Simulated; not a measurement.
`B[Si](C)(C)C` + `OB[SiH3]` → `BOB[SiH3]` + `C[SiH](C)C`  (cleavage of the B–Si bond)

Computed with an electronic-structure code on PBE0-D4/def2-TZVP structures; ΔE is electronic, products minus reactants. CCSD(T)/CBS is the MP2 limit (def2-TZVPP, def2-QZVPP) plus CCSD(T) − MP2 in def2-TZVPP, frozen cores. Functionals use def2-TZVPP. HSE06 is defined as in plane-wave codes. Each species was taken in one conformer, which may not be the lowest.

(1) Is it downhill or uphill in electronic energy at CCSD(T)/CBS, and by how much? (An estimate is asked.)

(2) What do these levels give: PBE-D4, revPBE-D4, PBE0-D4, CAM-B3LYP-D4, r2SCAN, PBE0, HSE06, CAM-B3LYP, CCSD(T)/def2-SVP, CCSD/def2-TZVPP, MP2/def2-QZVPP, CCSD/CBS(def2)? (Best estimate.)

Largest T1 diagnostic among the species: 0.014.

Results:

(1) The program gave: Downhill: ΔE = -139.0 kJ/mol.

(2) The calculation gave: PBE-D4 -124.7, revPBE-D4 -122.7, PBE0-D4 -130.6, CAM-B3LYP-D4 -146.9, r2SCAN -137.0, PBE0 -132.9, HSE06 -132.8, CAM-B3LYP -149.3, CCSD(T)/def2-SVP -147.5, CCSD/def2-TZVPP -140.8, MP2/def2-QZVPP -144.8, CCSD/CBS(def2) -141.0 kJ/mol.

The D4 term adds +3.7 kJ/mol with B3LYP and +2.2 kJ/mol with PBE0; it sums over pairs of atoms, weighted by their polarisabilities, and B3LYP, whose exchange is more repulsive, gets the larger term. Leaving LDA and LC-ωPBE aside and taking each functional with its dispersion term where it has one, the values, not all of them listed here, spread over 26.1 kJ/mol, from BHLYP-D4 to revPBE-D4. LDA lies −6.1 kJ/mol from PBE without D4. From PBE to PBE0 (25 % exact exchange), in def2-TZVPP and without D4, ΔE moves by −5.7 kJ/mol.

B3LYP here is the variant with VWN-RPA as its local correlation; programs differ in this.

Wall times of runs on species here (8 to 16 atoms): revPBE-D4/def2-TZVPP single point (4 runs), 1.4 to 3.3 s each; PBE-D4/def2-TZVPP single point (4 runs), 1.8 to 4.1 s each; BHLYP-D4/def2-TZVPP single point (4 runs), 2.1 to 4.9 s each; B3LYP-D4/def2-TZVPP single point (4 runs), 2.6 to 8.5 s each; PBE0-D4/def2-TZVP relaxation (4 runs), 19 s to 1.9 min each; PBE0-D4/def2-TZVP vibrational analysis (4 runs), 57 s to 4.7 min each. They ran on 2 to 4 threads of Arm Neoverse V1 (where recorded). Some hosts were shared with other jobs. The program was a development build.
